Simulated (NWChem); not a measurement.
System: BNH3Cl2F; SMILES of its parts FB(Cl)Cl.N

```xyz
8

B      0.2717    -0.0001     0.1621
F      1.1413    -0.0001     1.2080
Cl    -0.7164    -1.5412     0.0270
Cl    -0.7164     1.5413     0.0271
N      1.2128     0.0000    -1.1739
H      0.6311     0.0301    -2.0130
H      1.7829    -0.8491    -1.2008
H      1.8248     0.8199    -1.1708
```
Atoms are numbered in this order, from 1.

Computed with NWChem. Pople sets run with spherical d functions. The geometry was optimised at PBE0/def2-SVP. Vertical excitations in the gas phase; the lowest state need not have the same character in each row.

| level | lowest excitation, singlet (eV) | oscillator strength of that lowest state | lowest state with f > 0.02, singlet (eV) | oscillator strength of that bright state | orbital gap (eV) |
|---|---|---|---|---|---|
| PBE/6-31+G*, full TDDFT | … | 0.003 | … | … | … |
| B3LYP/6-31+G*, full TDDFT | 5.89 | 0.005 | 6.59 | 0.075 | 6.66 |
| BHandHLYP/6-31+G*, full TDDFT | 7.00 | 0.011 | 7.67 | 0.116 | 8.94 |

**Question.** What belongs in the gaps?

**Answer.** 
- PBE/6-31+G*, full TDDFT, lowest excitation, singlet (eV): 5.19
- PBE/6-31+G*, full TDDFT, lowest state with f > 0.02, singlet (eV): 5.90
- PBE/6-31+G*, full TDDFT, oscillator strength of that bright state: 0.050
- PBE/6-31+G*, full TDDFT, orbital gap (eV): 5.18
